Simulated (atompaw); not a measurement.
# Which change was made? (Pa, PAW (atompaw))

```json
{"Element": "Pa", "Generator": "atompaw 4.2.0.5", "Type": "PAW", "Functional": "PBE", "Relativity": "scalar-relativistic", "Frozen core": "[Xe] 4f14 5d10", "Valence charge": "13", "Reference configuration": "5f2 6s2 6p6 6d1 7s2 7p0", "Partial waves": "6s (bound); 7s (bound); 6p (bound); 7p (bound, empty); 6d (bound); 6d channel at 1.15 Ry; 5f (bound); 5f channel at 0.85 Ry", "Local potential": "bessel scheme, radius 2.85 bohr", "Core correction": "smooth core density matched at 1.95 bohr", "Augmentation charge": "sinc compensation charge, radius 2.60 bohr; PAW radius 3.00 bohr; waves and projectors: bloechl"}
```

Cutoffs, loose and tight: the cutoffs (Ry, on a coarse ladder) from which the occupation-weighted sum of valence levels, in a spherical-Bessel basis at the reference potential, stays within 10 and 1 mRy of its value at 400 Ry. They see the waves, projectors and local potential, not the compensation charge or the core.

The base gives: outcome: generated; cutoff, loose: 25 Ry; cutoff, tight: 35 Ry; bound ghosts: none.

Task: After one change the result is: outcome: generated; cutoff, loose: 12 Ry; cutoff, tight: 21 Ry; bound ghosts: none. Which change was it?
A. wave 5f channel at 0.85 Ry becomes 5f channel at -0.09 Ry
B. waves 6s (bound): rc 2.65 bohr; 7s (bound): rc 2.35 bohr; 6p (bound): rc 2.55 bohr; 7p (bound): rc 2.70 bohr; 6d (bound): rc 3.00 bohr; 6d channel at 1.15 Ry: rc 3.00 bohr; 5f (bound): rc 3.00 bohr; 5f channel at 0.85 Ry: rc 1.35 bohr; augmentation sinc compensation charge, radius 2.60 bohr; PAW radius 3.00 bohr; waves and projectors: modrrkj vanderbiltortho
C. local potential vpsmatchnc scheme with l = 4 at -0.5 Ry, radius 2.85 bohr
D. core [Xe] 4f14 5d10 6s2, valence charge 11; reference 5f2 6p6 6d1 7s2 7p0; waves now 7s (bound); 7s channel at 1.2 Ry; 6p (bound); 7p (bound); 6d (bound); 6d channel at 2.2 Ry; 5f (bound); 5f channel at 2.7 Ry; local potential bessel scheme, radius 2.00 bohr; augmentation sinc compensation charge, radius 2.65 bohr; PAW radius 3.00 bohr; waves and projectors: bloechl

Result: B. The others give: core [Xe] 4f14 5d10 6s2, valence charge 11; reference 5f2 6p6 6d1 7s2 7p0; waves now 7s (bound); 7s channel at 1.2 Ry; 6p (bound); 7p (bound); 6d (bound); 6d channel at 2.2 Ry; 5f (bound); 5f channel at 2.7 Ry; local potential bessel scheme, radius 2.00 bohr; augmentation sinc compensation charge, radius 2.65 bohr; PAW radius 3.00 bohr; waves and projectors: bloechl → outcome: generated; cutoff, loose: 25 Ry; cutoff, tight: 30 Ry; bound ghosts: s | wave 5f channel at 0.85 Ry becomes 5f channel at -0.09 Ry → outcome: generated; cutoff, loose: 21 Ry; cutoff, tight: 25 Ry; bound ghosts: none | local potential vpsmatchnc scheme with l = 4 at -0.5 Ry, radius 2.85 bohr → outcome: generated, no UPF (negative core plus compensation charge); cutoff, loose: 40 Ry; cutoff, tight: 50 Ry; bound ghosts: none.

Timing: 5 timed runs behind this took 25 s of wall time each, on one thread (processor not recorded).
